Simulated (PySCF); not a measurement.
# Finite-field polarisability of At²⁺ (astatine, charge +2)

[Xe] 4f14 5d10 6s2 6p3, high-spin 4S determinant. Computed with PySCF 2.14 in def2-TZVPPD with the def2 core potential (60 electrons) (7s6p4d2f, 59 functions), with scalar relativity through the core potential. Frozen: 5s2 5p6 5d10. Energy changes in a uniform field (μhartree):

| axis | F (au) | HF | MP2 | CCSD | CCSD(T) |
| --- | --- | --- | --- | --- | --- |
| x | 0.0036 | -102.601 | -102.375 | -102.448 | -102.417 |
| x | 0.0072 | -410.450 | -409.547 | -409.839 | -409.714 |

Question: Derive α along x at CCSD(T) from the two fields.

Answer: With ΔE = −αF²/2 − γF⁴/24, α = −(16 ΔE(F) − ΔE(2F))/(6F²) = 15.80 bohr³.

Question: And the mean polarisability at each level?

Answer: HF 15.83, MP2 15.80, CCSD 15.81, CCSD(T) 15.80 bohr³.

Spin-orbit coupling is strong in this species (close to jj coupling), so the high-spin LS determinant is a model state, not a physical level.
